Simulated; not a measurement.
Species: Rn11+. Configuration: [Xe] 4f14 5d7. Method: Dirac Kohn-Sham, PBE, spin-unpolarised, spherical densities, finite nucleus; open shells fill j = l - 1/2 first; Fermi nuclear charge, rms radius 5.6915 fm; computed with a radial shooting solver on a logarithmic mesh with Libxc functionals.

Spin-orbit splittings of the eigenvalues, e(l+1/2) - e(l-1/2), with zeta = 2 splitting/(2l+1) and mean radii in bohr:

[
 {"shell": "2p", "occ.": "6", "splitting (eV)": "2751", "zeta (eV)": "1834", "<r> j=l-1/2": "0.05102", "<r> j=l+1/2": "0.06045"},
 {"shell": "3p", "occ.": "6", "splitting (eV)": "622.3", "zeta (eV)": "414.8", "<r> j=l-1/2": "0.1532", "<r> j=l+1/2": "0.1703"},
 {"shell": "3d", "occ.": "10", "splitting (eV)": "130.3", "zeta (eV)": "52.13", "<r> j=l-1/2": "0.1475", "<r> j=l+1/2": "0.1526"},
 {"shell": "4p", "occ.": "6", "splitting (eV)": "156.7", "zeta (eV)": "104.5", "<r> j=l-1/2": "0.3560", "<r> j=l+1/2": "0.3911"},
 {"shell": "4d", "occ.": "10", "splitting (eV)": "29.24", "zeta (eV)": "11.70", "<r> j=l-1/2": "0.3917", "<r> j=l+1/2": "0.4026"},
 {"shell": "4f", "occ.": "14", "splitting (eV)": "7.104", "zeta (eV)": "2.030", "<r> j=l-1/2": "0.4022", "<r> j=l+1/2": "0.4079"},
 {"shell": "5p", "occ.": "6", "splitting (eV)": "34.78", "zeta (eV)": "23.19", "<r> j=l-1/2": "0.7936", "<r> j=l+1/2": "0.8665"},
 {"shell": "5d", "occ.": "7", "splitting (eV)": "5.363", "zeta (eV)": "2.145", "<r> j=l-1/2": "0.9733", "<r> j=l+1/2": "0.9966"}
]

The calculation behind this took 0.16 s of wall time on one thread (processor not recorded).
